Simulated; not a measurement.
Results of a calculation; reference values are marked as such.
Species: Md C. Configuration: [He] (the NIST ground configuration). Level of theory: Dirac Kohn-Sham, LB94 model potential, spin-unpolarised, spherical densities, finite nucleus; Fermi nuclear charge, rms radius 5.89 fm (estimated from 0.836 A^(1/3) + 0.57 fm) (a radial shooting solver on a logarithmic mesh with Libxc functionals).

Normalised radial functions P(r) = r R(r) (large component), r in bohr:

r           1s1/2
0.000534   2.4378
0.0006167  2.6712
0.0007122  2.9221
0.0008291  3.2063
0.0009576  3.4939
0.001106   3.7989
0.001277   4.1202
0.001475   4.4562
0.001717   4.8238
0.001983   5.1804
0.00229    5.5400
0.002645   5.8958
0.003055   6.2396
0.003556   6.5783
0.004107   6.8634
0.004743   7.0996
0.005477   7.2716
0.006326   7.3630
0.007364   7.3545
0.008505   7.2318
0.009822   6.9862
0.01134    6.6123
0.0131     6.1123
0.01513    5.4980
0.01761    4.7508
0.02034    3.9842
0.02349    3.2027
0.02713    2.4516
0.03133    1.7735
0.03648    1.1738
0.04212    0.7344
0.04865    0.4209

1s1/2: eigenvalue -162684 eV, 0 radial nodes, <r> = 0.0117 bohr, 90 % of the charge inside 0.0220 bohr.

The calculation behind this needed 0.02 s (wall time) on one thread (processor not recorded).
